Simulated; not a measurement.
Te+, configuration [Kr] 4d10 5s2 5p3.

All-electron calculation, non-relativistic Kohn-Sham, r2SCAN, spin-polarised, spherical densities, point nucleus; open shells are filled with parallel spins first (spin-orbit coupling, left out, can overturn this in heavy ions); meta-GGA in the generalised Kohn-Sham scheme; relativity is left out, which matters for an element this heavy. Program: a radial shooting solver on a logarithmic mesh with Libxc functionals.

Energy parts (eV):
part                       energy
total                 -179977.051
kinetic                179911.146
electron-nucleus      -426999.911
Hartree                 71769.528
exchange-correlation    -4657.814

Orbitals (lengths in bohr, moments of r in powers of bohr; r(90%) holds 90 % of the orbital's charge):
[
 {"orbital": "1s up", "occ.": "1", "eigenvalue (eV)": "-30458.33", "<r>": "0.02924", "r(90%)": "0.0520", "<r^4>": "3.313e-06"},
 {"orbital": "1s down", "occ.": "1", "eigenvalue (eV)": "-30458.19", "<r>": "0.02924", "r(90%)": "0.0520", "<r^4>": "3.313e-06"},
 {"orbital": "2s up", "occ.": "1", "eigenvalue (eV)": "-4581.717", "<r>": "0.1260", "r(90%)": "0.194", "<r^4>": "0.0005903"},
 {"orbital": "2s down", "occ.": "1", "eigenvalue (eV)": "-4581.707", "<r>": "0.1260", "r(90%)": "0.194", "<r^4>": "0.0005902"},
 {"orbital": "2p up", "occ.": "3", "eigenvalue (eV)": "-4296.383", "<r>": "0.1074", "r(90%)": "0.174", "<r^4>": "0.0003855"},
 {"orbital": "2p down", "occ.": "3", "eigenvalue (eV)": "-4296.296", "<r>": "0.1074", "r(90%)": "0.174", "<r^4>": "0.0003855"},
 {"orbital": "3s up", "occ.": "1", "eigenvalue (eV)": "-922.5392", "<r>": "0.3350", "r(90%)": "0.491", "<r^4>": "0.02488"},
 {"orbital": "3s down", "occ.": "1", "eigenvalue (eV)": "-922.4741", "<r>": "0.3350", "r(90%)": "0.491", "<r^4>": "0.02487"},
 {"orbital": "3p up", "occ.": "3", "eigenvalue (eV)": "-802.9343", "<r>": "0.3258", "r(90%)": "0.488", "<r^4>": "0.02402"},
 {"orbital": "3p down", "occ.": "3", "eigenvalue (eV)": "-802.8369", "<r>": "0.3258", "r(90%)": "0.488", "<r^4>": "0.02402"},
 {"orbital": "3d up", "occ.": "5", "eigenvalue (eV)": "-581.7026", "<r>": "0.2970", "r(90%)": "0.466", "<r^4>": "0.01988"},
 {"orbital": "3d down", "occ.": "5", "eigenvalue (eV)": "-581.6020", "<r>": "0.2970", "r(90%)": "0.466", "<r^4>": "0.01987"},
 {"orbital": "4s up", "occ.": "1", "eigenvalue (eV)": "-165.1723", "<r>": "0.7951", "r(90%)": "1.15", "<r^4>": "0.7521"},
 {"orbital": "4s down", "occ.": "1", "eigenvalue (eV)": "-164.9539", "<r>": "0.7955", "r(90%)": "1.15", "<r^4>": "0.7516"},
 {"orbital": "4p up", "occ.": "3", "eigenvalue (eV)": "-123.6495", "<r>": "0.8345", "r(90%)": "1.22", "<r^4>": "0.9651"},
 {"orbital": "4p down", "occ.": "3", "eigenvalue (eV)": "-123.4383", "<r>": "0.8345", "r(90%)": "1.22", "<r^4>": "0.9580"},
 {"orbital": "4d up", "occ.": "5", "eigenvalue (eV)": "-53.6758", "<r>": "0.9661", "r(90%)": "1.48", "<r^4>": "2.119"},
 {"orbital": "4d down", "occ.": "5", "eigenvalue (eV)": "-53.3347", "<r>": "0.9594", "r(90%)": "1.46", "<r^4>": "2.006"},
 {"orbital": "5s up", "occ.": "1", "eigenvalue (eV)": "-23.7927", "<r>": "2.129", "r(90%)": "3.09", "<r^4>": "39.19"},
 {"orbital": "5s down", "occ.": "1", "eigenvalue (eV)": "-20.6765", "<r>": "2.111", "r(90%)": "3.08", "<r^4>": "38.78"},
 {"orbital": "5p up", "occ.": "3", "eigenvalue (eV)": "-14.9749", "<r>": "2.473", "r(90%)": "3.63", "<r^4>": "74.00"},
 {"orbital": "5p down", "occ.": "0", "eigenvalue (eV)": "-11.6932", "<r>": "2.451", "r(90%)": "3.61", "<r^4>": "72.40"}
]

The highest occupied level is 5p up at -14.975 eV. Virial ratio -V/T = 2.00037. The electron density at the nucleus is 9.914e+04 e/bohr^3. The density falls to 0.001 e/bohr^3 at r = 4.25 bohr. Spin moment in Bohr magnetons: 3. The spin density at the nucleus is -0.926 e/bohr^3 (1s -0.256, 2s 0.085, 3s 0.137, 4s 0.513, 5s -1.406). Summed over all electrons, <r^2> = 50.13 bohr^2, which gives a Langevin (diamagnetic) susceptibility term of -39.7 x 10^-6 cm^3/mol.

The run behind this took 0.13 s (wall time) on one thread (processor not recorded).
